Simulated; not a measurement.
All-electron atom: O V in [He] 2s2 (the NIST ground configuration).

Method: scalar-relativistic Kohn-Sham, BLYP, spin-polarised, spherical densities, finite nucleus; Fermi nuclear charge, rms radius 2.6991 fm; computed with a radial shooting solver on a logarithmic mesh with Libxc functionals.

Energy parts (hartree):
total: -68.42866
kinetic: 68.43249
electron-nucleus: -147.66045
Hartree: 16.87027
exchange-correlation: -6.07096

Orbitals (lengths in bohr, moments of r in powers of bohr):
orbital  occ.  eigenvalue (hartree)  <1/r>
1s          2             -22.83428  7.657
2s          2              -3.77389  1.572
2p          0              -3.28568  1.498

The highest occupied level is 2s at -102.69 eV. The electron density at the nucleus is 332.5 e/bohr^3 (large components only). The density falls to 0.001 e/bohr^3 at r = 2.14 bohr.

Run time: the calculation behind this took 0.1 s on one thread of Arm Neoverse V2. The host was shared, so the time is rough.
